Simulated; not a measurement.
The numbers below are computed, except where a source is named.
Sg3+, 103 electrons, occupied as [Xe] 4f14 5d10 5f14 6s1.5 6p6 6d3.5 (fractional occupations, a model configuration).

Code: a radial shooting solver on a logarithmic mesh with Libxc functionals. Model: Dirac Kohn-Sham, B86b exchange with PBE correlation, spin-unpolarised, spherical densities, finite nucleus; open shells fill j = l - 1/2 first; Fermi nuclear charge, rms radius 5.97 fm (estimated from 0.836 A^(1/3) + 0.57 fm).

Energy parts (Ry):
| part | energy |
|---|---|
| total | -81489.0427 |
| kinetic | 109911.6179 |
| electron-nucleus | -219532.0848 |
| Hartree | 29391.9268 |
| exchange-correlation | -1260.5026 |

Orbitals (lengths in bohr, moments of r in powers of bohr):
\begin{tabular}{lrrrr}
orbital & occ. & eigenvalue (Ry) & <r^2> & <1/r> \\ \hline
1s1/2 & 2 & -12138.88 & 0.0001705 & 162.6 \\
2s1/2 & 2 & -2403.639 & 0.002446 & 42.72 \\
2p1/2 & 2 & -2335.217 & 0.001613 & 42.99 \\
2p3/2 & 4 & -1749.290 & 0.002763 & 26.91 \\
3s1/2 & 2 & -634.9071 & 0.01601 & 15.19 \\
3p1/2 & 2 & -602.1633 & 0.01410 & 15.16 \\
3p3/2 & 4 & -462.3008 & 0.02008 & 10.88 \\
3d3/2 & 4 & -410.9732 & 0.01479 & 10.79 \\
3d5/2 & 6 & -385.4781 & 0.01633 & 10.07 \\
4s1/2 & 2 & -176.6504 & 0.07236 & 6.496 \\
4p1/2 & 2 & -160.9792 & 0.07071 & 6.403 \\
4p3/2 & 4 & -122.0383 & 0.09541 & 4.944 \\
4d3/2 & 4 & -97.50443 & 0.09162 & 4.774 \\
4d5/2 & 6 & -90.86675 & 0.09887 & 4.522 \\
4f5/2 & 6 & -58.57048 & 0.08676 & 4.298 \\
4f7/2 & 8 & -56.66599 & 0.09001 & 4.203 \\
5s1/2 & 2 & -44.42373 & 0.2874 & 2.978 \\
5p1/2 & 2 & -37.67416 & 0.3018 & 2.870 \\
5p3/2 & 4 & -27.06622 & 0.4065 & 2.304 \\
5d3/2 & 4 & -17.21264 & 0.4745 & 2.092 \\
5d5/2 & 6 & -15.66979 & 0.5147 & 1.988 \\
5f5/2 & 6 & -4.45166 & 0.8488 & 1.548 \\
5f7/2 & 8 & -4.17720 & 0.8968 & 1.505 \\
6s1/2 & 1.5 & -8.72686 & 1.302 & 1.272 \\
6p1/2 & 2 & -6.52641 & 1.548 & 1.154 \\
6p3/2 & 4 & -4.64254 & 2.259 & 0.9142 \\
6d3/2 & 3.5 & -2.24700 & 4.143 & 0.6669 \\
6d5/2 & 0 & -2.10455 & 4.601 & 0.6288 \\
7s1/2 & 0 & -2.19785 & 7.225 & 0.5008 \\
7p1/2 & 0 & -1.69544 & 9.578 & 0.4321 \\
7p3/2 & 0 & -1.41677 & 13.02 & 0.3668 \\
\end{tabular}

The highest occupied level is 6d3/2 at -30.572 eV. The electron density at the nucleus is 2.053e+07 e/bohr^3.

The run behind this needed 0.29 s of wall time on one thread (processor not recorded).
